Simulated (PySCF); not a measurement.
Isomers of C6H18N2Si, mass 146.124 u with the commonest isotopes. The calculation used PBE0/pcSseg-1 in PySCF (dipole) on a GFN2-xTB geometry, gas phase. One conformer each, none proved a minimum here; rigid rotors.

Task: Order these by radius of gyration √(Σ m r²/M), largest first.
A. `[CH3:1][CH:2]([CH3:3])[NH:4][N:5]([SiH3:6])[CH:7]([CH3:8])[CH3:9]` with C1–C2–N4–N5 146°, C2–N4–N5–Si6 64°, N4–N5–C7–C8 69°
B. `[CH3:1][NH:2][N:3]([SiH3:4])[CH2:5][C:6]([CH3:7])([CH3:8])[CH3:9]` with C1–N2–N3–Si4 68°, N2–N3–C5–C6 -76°
C. `[CH3:1][CH2:2][N:3]([N:4]([CH3:5])[CH3:6])[SiH:7]([CH3:8])[CH3:9]` with C1–C2–N3–N4 80°, C2–N3–N4–C5 -121°, C2–N3–Si7–C8 92°
D. `[CH3:1][CH2:2][CH2:3][N:4]([NH:5][CH3:6])[SiH:7]([CH3:8])[CH3:9]` with C1–C2–C3–N4 -65°, C2–C3–N4–N5 -73°, C3–N4–N5–C6 118°, C3–N4–Si7–C8 17°
E. `[CH3:1][CH2:2][C@@H:3]([CH3:4])[NH:5][NH:6][SiH:7]([CH3:8])[CH3:9]` with C1–C2–C3–C4 165°, C2–C3–N5–N6 168°, C3–N5–N6–Si7 -60°, N5–N6–Si7–C8 -47°
F. `[CH3:1][CH2:2][N:3]([CH2:4][CH:5]([CH3:6])[CH3:7])[NH:8][SiH3:9]` with C1–C2–N3–C4 171°, C2–N3–C4–C5 -168°, N3–C4–C5–C6 60°, C2–N3–N8–Si9 124°

Result: E (2.460 Å), F (2.350 Å), B (2.278 Å), A (2.248 Å), D (2.198 Å), C (2.174 Å).

Task: Order these by out-of-plane moment Σ m c² = (Ia + Ib − Ic)/2, largest first.
A. `[CH3:1][CH2:2][N:3]([CH2:4][CH:5]([CH3:6])[CH3:7])[NH:8][SiH3:9]` with C1–C2–N3–C4 171°, C2–N3–C4–C5 -168°, N3–C4–C5–C6 60°, C2–N3–N8–Si9 124°
B. `[CH3:1][CH:2]([CH3:3])[NH:4][N:5]([SiH3:6])[CH:7]([CH3:8])[CH3:9]` with C1–C2–N4–N5 146°, C2–N4–N5–Si6 64°, N4–N5–C7–C8 69°
C. `[CH3:1][CH2:2][C@@H:3]([CH3:4])[NH:5][NH:6][SiH:7]([CH3:8])[CH3:9]` with C1–C2–C3–C4 165°, C2–C3–N5–N6 168°, C3–N5–N6–Si7 -60°, N5–N6–Si7–C8 -47°
D. `[CH3:1][CH2:2][CH2:3][N:4]([NH:5][CH3:6])[SiH:7]([CH3:8])[CH3:9]` with C1–C2–C3–N4 -65°, C2–C3–N4–N5 -73°, C3–N4–N5–C6 118°, C3–N4–Si7–C8 17°
E. `[CH3:1][NH:2][N:3]([SiH3:4])[CH2:5][C:6]([CH3:7])([CH3:8])[CH3:9]` with C1–N2–N3–Si4 68°, N2–N3–C5–C6 -76°
F. `[CH3:1][CH2:2][N:3]([N:4]([CH3:5])[CH3:6])[SiH:7]([CH3:8])[CH3:9]` with C1–C2–N3–N4 80°, C2–N3–N4–C5 -121°, C2–N3–Si7–C8 92°

Result: F (132.74 u·Å²), D (127.64 u·Å²), B (70.12 u·Å²), A (69.16 u·Å²), E (68.62 u·Å²), C (45.04 u·Å²).

Task: Order these by dipole moment, smallest first.
A. `[CH3:1][CH2:2][C@@H:3]([CH3:4])[NH:5][NH:6][SiH:7]([CH3:8])[CH3:9]` with C1–C2–C3–C4 165°, C2–C3–N5–N6 168°, C3–N5–N6–Si7 -60°, N5–N6–Si7–C8 -47°
B. `[CH3:1][CH2:2][N:3]([N:4]([CH3:5])[CH3:6])[SiH:7]([CH3:8])[CH3:9]` with C1–C2–N3–N4 80°, C2–N3–N4–C5 -121°, C2–N3–Si7–C8 92°
C. `[CH3:1][NH:2][N:3]([SiH3:4])[CH2:5][C:6]([CH3:7])([CH3:8])[CH3:9]` with C1–N2–N3–Si4 68°, N2–N3–C5–C6 -76°
D. `[CH3:1][CH2:2][CH2:3][N:4]([NH:5][CH3:6])[SiH:7]([CH3:8])[CH3:9]` with C1–C2–C3–N4 -65°, C2–C3–N4–N5 -73°, C3–N4–N5–C6 118°, C3–N4–Si7–C8 17°
E. `[CH3:1][CH2:2][N:3]([CH2:4][CH:5]([CH3:6])[CH3:7])[NH:8][SiH3:9]` with C1–C2–N3–C4 171°, C2–N3–C4–C5 -168°, N3–C4–C5–C6 60°, C2–N3–N8–Si9 124°

Result: B (0.17 D), D (0.49 D), A (0.67 D), C (0.99 D), E (1.35 D).

```csv
SMILES,point group,Ia (u·Å²),Ib (u·Å²),Ic (u·Å²),κ,μa (D),μb (D),μc (D)
CNN([SiH3])CC(C)(C)C,C1,267.96,558.85,689.56,-0.70,0.91,0.35,0.12
CCCN(NC)[SiH](C)C,C1,361.31,472.57,578.61,-0.25,0.34,0.11,0.33
CC[C@@H](C)NN[SiH](C)C,C1,238.92,690.06,838.89,-0.83,0.09,0.39,0.53
CCN(CC(C)C)N[SiH3],C1,312.08,563.98,737.73,-0.55,0.33,0.88,0.97
CC(C)NN([SiH3])C(C)C,C1,340.54,467.96,668.26,-0.11,0.62,0.01,0.14
CCN(N(C)C)[SiH](C)C,C1,341.01,482.17,557.70,-0.51,0.02,0.04,0.17
```

Time and hardware: 6 timed runs behind this (PBE0/pcSseg-1 NMR shielding; inputs of 27 atoms) needed 56 s to 3.6 min of wall time each (median 67 s), on one thread of Arm Neoverse V1 or Intel Xeon Platinum 8488C (where recorded). Some hosts were shared with other jobs, which can slow a run.
